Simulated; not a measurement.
PBE against PBE0 for Ga(Me)(NH2) (SMILES [CH3][Ga][NH2]), multiplicity 2. Each level is taken at its own relaxed geometries (where no basis is named, def2-TZVP; DFT functionals carry a dispersion term only where D3 is named).

The structure compared is the lowest at PBE0 among those that both levels reach and that pass the checks made (modes over 15 cm⁻¹, clear bonding, no singlet with degenerate open orbitals and, where defined, T1 under 0.022 for singlets or 0.03 for open shells and <S²> within 0.1 of the pure value). Its geometry at PBE0:

```xyz
8

Ga     0.9616     0.1273     0.4073
C     -0.2933     1.2423    -0.6745
H      0.1684     1.5038    -1.6280
H     -0.5282     2.1650    -0.1416
H     -1.2136     0.6822    -0.8569
N      0.4153    -1.5599     0.8699
H      0.9660    -2.2046     1.4111
H     -0.4759    -1.9560     0.6126
```
Charge 0, spin multiplicity 2.

```json
[
 {"quantity": "mean C–Ga bond (Å)", "PBE": "2.018", "PBE0": "1.997", "PBE − PBE0": "+0.021"},
 {"quantity": "mean C–H bond (Å)", "PBE": "1.098", "PBE0": "1.092", "PBE − PBE0": "+0.007"},
 {"quantity": "mean N–Ga bond (Å)", "PBE": "1.853", "PBE0": "1.833", "PBE − PBE0": "+0.020"},
 {"quantity": "mean N–H bond (Å)", "PBE": "1.017", "PBE0": "1.007", "PBE − PBE0": "+0.009"},
 {"quantity": "highest mode (cm⁻¹)", "PBE": "3581", "PBE0": "3704", "PBE − PBE0": "-123"},
 {"quantity": "harmonic zero-point energy (kcal/mol)", "PBE": "36.18", "PBE0": "37.49", "PBE − PBE0": "-1.31"}
]
```

The ab initio and DFT runs are unrestricted. Only some starts were tried; other isomers or loose complexes may lie lower. Modes are matched by rank, not by symmetry. 

PBE0 is itself an approximate functional, so these are differences between two approximations. Differences are taken before rounding.
Like structures have the same bonds, angles within 12° and torsions within 30°; open shells and d-metal species must also agree within 0.045 Å and 12 % in the top mode, and such a diatomic may not be both longer by over 0.015 Å and stiffer by over 3 % at one level, to screen out the grossest mismatches of electronic state.
Bonds are judged by distance (1.2 times the sum of covalent radii, 1.32 for bridging hydrogen, 1.5 where pieces are held stiffly; atoms across a flat four-ring of two O, N, S or halogen bridges, and doubly bridged s-block atoms, are not joined).
